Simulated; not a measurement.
`FC[CH2][GeH2][F]` + `C[CH2][GeH3]` → `[F][GeH2][CH2][GeH3]` + `CCCF`  (formal exchange of groups at a Ge–C bond)

Program: an electronic-structure code. Geometries: PBE0-D4/def2-TZVP. ΔE: electronic, gas phase. CCSD(T)/CBS adds triple-zeta CCSD(T) − MP2 to the extrapolated MP2 energy (def2 sets, frozen cores). Functionals use def2-TZVPP. For Ge outer-core shells are correlated without core-valence functions, which leaves a few kJ/mol of doubt a bond. Scalar relativity is left out up to krypton. One conformer a species, not always the lowest.

| level | ΔE (kJ/mol) |
| --- | --- |
| r2SCAN | -17.8 |
| MP2/def2-QZVPP | -19.6 |

Problem. What does CCSD(T)/CBS give? (An estimate is asked.)

Solution. The calculation gave: -18.8 kJ/mol. The listed levels differ from it by 1.0, -0.8 kJ/mol.

Largest T1 diagnostic among the species: 0.011.

CCSD(T)/CBS has its own doubt, a few kJ/mol and more with outer-core shells, so smaller differences from it don't rank the levels.

Wall-clock times of runs on species here: PBE0-D4/def2-TZVP vibrational analysis (2 runs), 71 to 96 s each. They ran on 4 threads of Arm Neoverse V2 or Intel Xeon Platinum 8175M. Shared hosts; development build.
